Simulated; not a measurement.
Geometry optimisation, DFT PBE, scalar-relativistic, plane waves, PAW.

The input (input.yaml):

```yaml
crystal:
  lattice:
    - [5.105311, 0.0, 0.0]
    - [2.552655, 4.421329, 0.0]
    - [0.0, 0.0, 17.168469]
  atoms:
    - { symbol: Cu, position: [0.16666668, 0.16666667, 0.05824631] }
    - { symbol: Cu, position: [0.66666668, 0.16666667, 0.05824631] }
    - { symbol: Cu, position: [0.16666673, 0.66666666, 0.05824631] }
    - { symbol: Cu, position: [0.66666673, 0.66666666, 0.05824631] }
    - { symbol: Cu, position: [-0.16666663, 0.33333333, 0.17964528] }
    - { symbol: Cu, position: [0.33333336, 0.33333333, 0.17964528] }
    - { symbol: Cu, position: [-0.16666659, 0.83333333, 0.17964528] }
    - { symbol: Cu, position: [0.33333341, 0.83333333, 0.17964528] }
    - { symbol: Cu, position: [0.0, 0.0, 0.30104425] }
    - { symbol: Cu, position: [0.5, 0.0, 0.30104425] }
    - { symbol: Cu, position: [5.0e-08, 0.5, 0.30104425] }
    - { symbol: Cu, position: [0.50000004, 0.5, 0.30104425] }
    - { symbol: C, position: [0.50000002, 0.25, 0.40006298] }
    - { symbol: F, position: [0.33333341, 0.83333333, 0.37385214] }
    - { symbol: F, position: [0.6196211, -0.04883386, 0.42333239] }
    - { symbol: F, position: [0.67921892, 0.3696141, 0.42333239] }
basis:
  ecutwfc: 420.0
kpoints:
  mp_grid: { grid: [4, 4, 1] }
hamiltonian:
  xc: pbe
  pseudopotentials: { kind: paw, paw: { folder: soft_1 } }
scf:
  occupations: { method: gaussian, width: 0.05 }
  lower_state_search: "off"
relax:
  f_tol: 0.03
  max_steps: 60
  adjacent_minimum: "off"
  constraints: [{ sites: [0, 1, 2, 3] }]
output:
  write_density: true
  write_potential: true
  elf: true
  volumetric_format: npy
```

Launched with:

```bash
$ dft run input.yaml --threads 4 --pin off --max-ram 10240MiB --backend cpu --events-out ev --progress --plain --runs-dir out
```

Where does it end, and by what steps?

It converged. The force dipped under the threshold on the way, but the program's further checks kept it going. Limits of this set-up: coarse k mesh, thin slab, slab without dipole correction, odd electron count without spin. After 27 steps the energy has fallen by 3.009 eV; F15 moved furthest, 1.61 Å. Parted: Cu10–C13, Cu10–F15, Cu12–F14. Joined: Cu11–F14.

```json
{"step": "0", "energy less start (eV)": "0.0000", "largest force component (eV/Å)": "3.142", "accepted": "yes"}
{"step": "1", "energy less start (eV)": "-1.0943", "largest force component (eV/Å)": "1.315", "accepted": "yes"}
{"step": "2", "energy less start (eV)": "-1.6779", "largest force component (eV/Å)": "0.966", "accepted": "yes"}
{"step": "3", "energy less start (eV)": "-2.0833", "largest force component (eV/Å)": "1.095", "accepted": "yes"}
{"step": "4", "energy less start (eV)": "-2.2519", "largest force component (eV/Å)": "0.606", "accepted": "yes"}
{"step": "5", "energy less start (eV)": "-2.3823", "largest force component (eV/Å)": "0.501", "accepted": "yes"}
{"step": "6", "energy less start (eV)": "-2.5028", "largest force component (eV/Å)": "0.426", "accepted": "yes"}
{"step": "7", "energy less start (eV)": "-2.5805", "largest force component (eV/Å)": "0.382", "accepted": "yes"}
{"step": "8", "energy less start (eV)": "-2.6506", "largest force component (eV/Å)": "0.271", "accepted": "yes"}
{"step": "9", "energy less start (eV)": "-2.6778", "largest force component (eV/Å)": "0.364", "accepted": "yes"}
{"step": "10", "energy less start (eV)": "-2.6914", "largest force component (eV/Å)": "0.141", "accepted": "yes"}
{"step": "11", "energy less start (eV)": "-2.6957", "largest force component (eV/Å)": "0.130", "accepted": "yes"}
{"step": "12", "energy less start (eV)": "-2.7014", "largest force component (eV/Å)": "0.102", "accepted": "yes"}
{"step": "13", "energy less start (eV)": "-2.7041", "largest force component (eV/Å)": "0.068", "accepted": "yes"}
{"step": "14", "energy less start (eV)": "-2.6874", "largest force component (eV/Å)": "0.187", "accepted": "no"}
{"step": "15", "energy less start (eV)": "-2.7084", "largest force component (eV/Å)": "0.106", "accepted": "yes"}
{"step": "16", "energy less start (eV)": "-2.7124", "largest force component (eV/Å)": "0.132", "accepted": "yes"}
{"step": "17", "energy less start (eV)": "-2.7155", "largest force component (eV/Å)": "0.224", "accepted": "yes"}
{"step": "18", "energy less start (eV)": "-2.7279", "largest force component (eV/Å)": "0.760", "accepted": "yes"}
{"step": "19", "energy less start (eV)": "-2.7291", "largest force component (eV/Å)": "1.627", "accepted": "yes"}
{"step": "20", "energy less start (eV)": "-2.7541", "largest force component (eV/Å)": "1.263", "accepted": "yes"}
{"step": "21", "energy less start (eV)": "-2.8350", "largest force component (eV/Å)": "0.949", "accepted": "yes"}
{"step": "22", "energy less start (eV)": "-2.9358", "largest force component (eV/Å)": "0.975", "accepted": "yes"}
{"step": "23", "energy less start (eV)": "-2.9998", "largest force component (eV/Å)": "0.123", "accepted": "yes"}
{"step": "24", "energy less start (eV)": "-2.9768", "largest force component (eV/Å)": "1.078", "accepted": "no"}
{"step": "25", "energy less start (eV)": "-3.0065", "largest force component (eV/Å)": "0.054", "accepted": "yes"}
{"step": "26", "energy less start (eV)": "-3.0083", "largest force component (eV/Å)": "0.009", "accepted": "yes"}
{"step": "27", "energy less start (eV)": "-3.0085", "largest force component (eV/Å)": "0.024", "accepted": "yes"}
```

```xyz
16
Lattice="5.1053 0.0000 0.0000 2.5527 4.4213 0.0000 0.0000 0.0000 17.1685" Properties=species:S:1:pos:R:3
Cu 1.276 0.737 1.000
Cu 3.829 0.737 1.000
Cu 2.553 2.948 1.000
Cu 5.105 2.948 1.000
Cu -0.009 1.478 3.108
Cu 2.561 1.483 3.102
Cu 1.270 3.687 3.105
Cu 3.824 3.671 3.101
Cu -0.040 -0.023 5.142
Cu 2.570 -0.013 5.118
Cu 1.274 2.252 5.142
Cu 3.823 2.211 5.274
C 4.036 2.093 7.175
F 3.829 5.154 6.624
F 3.653 1.106 7.949
F 4.721 2.912 7.939
```

Whether the end is a true minimum wasn't checked by a vibrational analysis.

Time of the run: 19 min on 4 threads of AMD EPYC (Zen 3) (shared host), peak memory 1.9 GiB.
